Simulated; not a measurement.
Values are calculated unless marked as measured or tabulated.
U3+, 89 electrons, occupied as [Rn] 5f1 6d1 7p1 (not the ground configuration). Code: a radial shooting solver on a logarithmic mesh with Libxc functionals. Model: Dirac Kohn-Sham, PBEsol, spin-unpolarised, spherical densities, finite nucleus; open shells fill j = l - 1/2 first; Fermi nuclear charge, rms radius 5.8571 fm.

Spin-orbit splittings of the eigenvalues, e(l+1/2) - e(l-1/2), with zeta = 2 splitting/(2l+1) and mean radii in bohr:

| shell | occ. | splitting (eV) | zeta (eV) | <r> j=l-1/2 | <r> j=l+1/2 |
|---|---|---|---|---|---|
| 2p | 6 | 3825 | 2550 | 0.04577 | 0.05600 |
| 3p | 6 | 881.0 | 587.4 | 0.1383 | 0.1567 |
| 3d | 10 | 178.9 | 71.55 | 0.1351 | 0.1405 |
| 4p | 6 | 229.8 | 153.2 | 0.3184 | 0.3549 |
| 4d | 10 | ? | ? | 0.3517 | 0.3626 |
| 4f | 14 | 11.02 | 3.149 | 0.3520 | 0.3574 |
| 5p | 6 | 54.72 | 36.48 | 0.6936 | 0.7717 |
| 5d | 10 | 8.213 | 3.285 | 0.8617 | 0.8887 |
| 5f | 1 | 1.036 | 0.2960 | 1.282 | 1.307 |
| 6p | 6 | 10.26 | 6.843 | 1.575 | 1.768 |
| 6d | 1 | 1.053 | 0.4211 | 2.312 | 2.387 |
| 7p | 1 | 2.057 | 1.371 | 3.538 | 3.882 |

Estimate the 4d splitting.

Answer. 42.30 eV (zeta = 16.92 eV).

Timing: the calculation behind this took 0.23 s of wall time on one thread (processor not recorded).
